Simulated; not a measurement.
Values are calculated unless marked as measured or tabulated.
Problem. The astatine anion At-, [Rn], held by a Watson sphere: a shell of charge +1 at radius R that stands for the Madelung well of a crystal (potential energy -1/R inside, -1/r outside, in hartree with lengths in bohr). Level of theory: scalar-relativistic Kohn-Sham, PBEsol, spin-unpolarised, spherical densities, finite nucleus; Fermi nuclear charge, rms radius of each element as measured or else 0.836 A^(1/3) + 0.57 fm (a radial shooting solver on a logarithmic mesh with Libxc functionals). Response by self-consistent Sternheimer equations with the Hartree and adiabatic LDA kernel, the relativistic mass of each level held fixed and spin-orbit coupling left out. The sphere does not respond.

R (bohr)  e(5d) (eV)  e(6s) (eV)  e(6p) (eV)  <r> 6p (bohr)  sum of <r^2> (bohr^2)  X-ray form factor at sin(theta)/lambda = 0.2 1/angstrom  alpha (bohr^3)
2.96         -38.826     -19.223      -6.967          2.670                  85.96                                                   71.505           46.90
3.88         -38.059     -18.235      -6.111          2.760                  89.79                                                   71.473           58.42
4.59         -37.505     -17.599      -5.477          2.803                  91.83                                                   71.473           67.05
5.02         -37.188     -17.255      -5.126          2.820                  92.73                                                   71.476           71.77
5.05         -37.166     -17.232      -5.103          2.821                  92.79                                                   71.476           72.08
5.87         -36.618     -16.659      -4.517          2.843                  93.98                                                   71.480           79.69
6.11         -36.473     -16.510      -4.365          2.847                  94.23                                                   71.480           81.58

Estimate the row for R = 3.96 bohr.

Solution. e(5d) (eV) -37.995; e(6s) (eV) -18.159; e(6p) (eV) -6.037; <r> 6p (bohr) 2.766; sum of <r^2> (bohr^2) 90.06; X-ray form factor at sin(theta)/lambda = 0.2 1/angstrom 71.472; alpha (bohr^3) 59.43.

Time and hardware: 8 timed runs behind this needed 0.21 to 0.22 s of wall time each (median 0.21 s), on one thread of Arm Neoverse V2. The hosts were shared with other jobs, which can slow a run.
